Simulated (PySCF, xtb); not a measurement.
In(F)2(OH)(OH2) (F2H3InO2), SMILES O.[OH][In]([F])[F] (of its parts, which are bonded in the computed structure), neutral, multiplicity 1.

GFN2-xTB (xtb 6.7.1) at its own geometry gives an orbital gap of 3.56 eV and a dipole moment of 4.27 D.

The structure is a stationary point at B3LYP-D3(BJ)/def2-SVP. The def2 effective core potentials stand for the cores of In; spin–orbit coupling is left out. Other conformers were not sampled.

Question: What does PySCF with PBE/def2-TZVP give? (The exact figures need the calculation; the answer reports its results.)

Answer: gap 4.15 eV (levels -7.29 and -3.13 eV), dipole 3.27 D.
